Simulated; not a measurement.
The nobelium ion No3+, configuration [Rn] 5f13. Method: scalar-relativistic Kohn-Sham, exchange-only r2SCAN, spin-polarised, spherical densities, finite nucleus; open shells are filled with parallel spins first (spin-orbit coupling, left out, can overturn this in heavy ions); meta-GGA in the generalised Kohn-Sham scheme; Fermi nuclear charge, rms radius 5.9 fm (estimated from 0.836 A^(1/3) + 0.57 fm); computed with a radial shooting solver on a logarithmic mesh with Libxc functionals.

Unscreened Slater integrals over Kohn-Sham orbitals (cm^-1). They are taken over the spin-up orbitals.

\begin{tabular}{lr}
integral & value \\ \hline
F0(5f,5f) & 199440 \\
F2(5f,5f) & 98881 \\
F4(5f,5f) & 64647 \\
F6(5f,5f) & 47518 \\
F0(5f,6p) & 151110 \\
F2(5f,6p) & 64178 \\
G2(5f,6p) & 39097 \\
G4(5f,6p) & 29240 \\
F0(5f,6s) & 176910 \\
G3(5f,6s) & 52428 \\
F0(6p,6p) & 131590 \\
F2(6p,6p) & 72081 \\
F0(6p,6s) & 144600 \\
G1(6p,6s) & 87932 \\
F0(6s,6s) & 164660 \\
\end{tabular}

Derived for the open shells (J is the average intra-shell exchange parameter used in DFT+U). 5f: F4/F2 = 0.654, F6/F2 = 0.481, J = (286 F2 + 195 F4 + 250 F6)/6435 = 8200 cm^-1.

Timing: the calculation behind this took 0.4 s (wall time) on one thread (processor not recorded).
